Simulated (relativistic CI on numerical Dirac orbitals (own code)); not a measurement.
Line list: Forbidden lines, Rg108+

Calculated at this level of theory: Dirac-Coulomb-Breit CI, separate exchange-only KLI orbitals for each configuration, QED by a radiative potential, unscaled Slater integrals (own radial code, finite nucleus).

CI space (outside the closed core 1s2): 2s, 2p, 3s, 3p, 3d, 4s, 4p, 4d, 4f, 5s, 5p, 5d, 5f, 5g. Levels of other configurations are missing.

```csv
λ vac (nm),Lower,Upper,Type,A (s⁻¹),log gf
0.02658,2p ²P°1/2 [2],5f ²F°5/2 [20],E2,5.00e+13,-2.50
0.02888,2p ²P°1/2 [2],4f ²F°5/2 [13],E2,6.76e+13,-2.29
0.03482,2p ²P°3/2 [3],5f ²F°7/2 [23],E2,6.04e+13,-2.06
0.03513,2s ²S1/2 [1],3d ²D5/2 [8],E2,2.19e+14,-1.62
0.03881,2p ²P°3/2 [3],4f ²F°7/2 [15],E2,8.88e+13,-1.79
0.09960,3d ²D3/2 [7],5g ²G7/2 [22],E2,1.72e+13,-1.69
0.10525,3d ²D5/2 [8],5g ²G9/2 [24],E2,1.83e+13,-1.52
```

Terms are leading LS components. Brackets give the number of a level in order of energy, since labels repeat. The list gives strong lines, with weight on those to low levels. Levels whose partners in the same complex of configurations lie outside the list can be far off, and so can their lines. Rates are taken at the computed energies, electric ones in the length gauge.

At this charge energies of transitions that change n are usually good to better than 1 %, and those within a shell (Δn = 0) to a few per cent.

Timing: the calculation behind this took 0.59 s (wall time) on one thread (processor not recorded).
